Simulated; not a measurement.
All-electron atom: Fl I in [Rn] 5f14 6d10 7s2 7p2 (a chosen configuration; the ground configuration is not known). Method: scalar-relativistic Kohn-Sham, r2SCAN, spin-polarised, spherical densities, finite nucleus; open shells are filled with parallel spins first (spin-orbit coupling, left out, can overturn this in heavy ions); meta-GGA in the generalised Kohn-Sham scheme; Fermi nuclear charge, rms radius 6.1 fm (estimated from 0.836 A^(1/3) + 0.57 fm); computed with a radial shooting solver on a logarithmic mesh with Libxc functionals.

X-ray form factor f0, the Fourier transform of the density (f0(0) = 114):

| sin(theta)/lambda (1/angstrom) | f0 (electrons) |
|---|---|
| 0.05 | 112.391 |
| 0.1 | 108.350 |
| 0.15 | 103.196 |
| 0.2 | 97.731 |
| 0.25 | 92.334 |
| 0.3 | 87.198 |
| 0.4 | 78.011 |
| 0.5 | 70.273 |
| 0.6 | 63.740 |
| 0.8 | 53.356 |
| 1 | 45.583 |
| 1.25 | 38.494 |
| 1.5 | 33.315 |
| 2 | 25.578 |

Timing: the calculation behind this took 0.35 s on one thread (processor not recorded).
